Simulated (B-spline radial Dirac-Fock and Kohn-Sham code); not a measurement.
**X-ray scattering factor of Pu⁶⁷⁺**

System: plutonium as Pu⁶⁷⁺ in the configuration [Ar] 3d9.

The run's input, task.json:

```json
{"items": [{
  "Z": 94,
  "q": 67,
  "cfg": [[1, 0, 2], [2, 0, 2], [2, 1, 6], [3, 0, 2], [3, 1, 6], [3, 2, 9]],
  "A": 244,
  "rrms": 5.8948,
  "do": ["scatter"],
  "s": [0.0, 0.05, 0.1, 0.15, 0.2, 0.25, 0.3, 0.35, 0.4, 0.45, 0.5, 0.6, 0.7, 0.8, 0.9, 1.0, 1.1, 1.2, 1.4, 1.6, 1.8, 2.0, 2.5, 3.0, 3.5, 4.0, 5.0, 6.0],
  "pz": [0, 0.1, 0.2, 0.3, 0.4, 0.5, 0.6, 0.8, 1.0, 1.2, 1.4, 1.6, 1.8, 2.0, 2.5, 3.0, 4.0, 5.0, 7.0, 10.0, 15.0, 20.0, 30.0, 40.0, 60.0, 100.0],
  "hv_scatter": [1000, 5000, 8047.8, 10000, 17479.3, 30000, 200000, 500000]
}]}
```

Launch: `python xray_run.py task.json out`

Level of theory: Dirac-Fock densities; a radial B-spline solver. f₀ is the Fourier transform of the spherical electron density, S the Waller-Hartree incoherent function, and s = sin θ/λ.

| s (Å⁻¹) | f₀ | S |
| --- | --- | --- |
| 0 | 27.000 | 0.000 |
| 0.05 | 26.993 | 0.006 |
| 0.1 | 26.972 | 0.024 |
| 0.15 | 26.936 | 0.055 |
| 0.2 | 26.887 | 0.097 |
| 0.25 | 26.823 | 0.152 |
| 0.3 | 26.746 | 0.218 |
| 0.35 | 26.655 | 0.296 |
| 0.4 | 26.550 | 0.385 |
| 0.45 | 26.432 | 0.485 |
| 0.5 | 26.301 | 0.596 |
| 0.6 | 26.002 | 0.850 |
| 0.7 | 25.653 | 1.143 |
| 0.8 | 25.260 | 1.473 |
| 0.9 | 24.823 | 1.836 |
| 1 | 24.348 | 2.228 |
| 1.1 | 23.837 | 2.647 |
| 1.2 | 23.295 | 3.089 |
| 1.4 | 22.131 | 4.024 |
| 1.6 | 20.890 | 5.006 |
| 1.8 | 19.602 | 6.010 |
| 2 | 18.298 | 7.013 |
| 2.5 | 15.139 | 9.414 |
| 3 | 12.361 | 11.553 |
| 3.5 | 10.121 | 13.394 |
| 4 | 8.434 | 14.963 |
| 5 | 6.374 | 17.464 |
| 6 | 5.327 | 19.351 |

f₀ starts at the number of electrons, 27, and has fallen to half at s ≈ 2.79 Å⁻¹. The sum of ⟨r²⟩ over the electrons is 0.3860 bohr².

Values without a named source are computed, but for edge energies of neutral atoms, which are taken from tables.
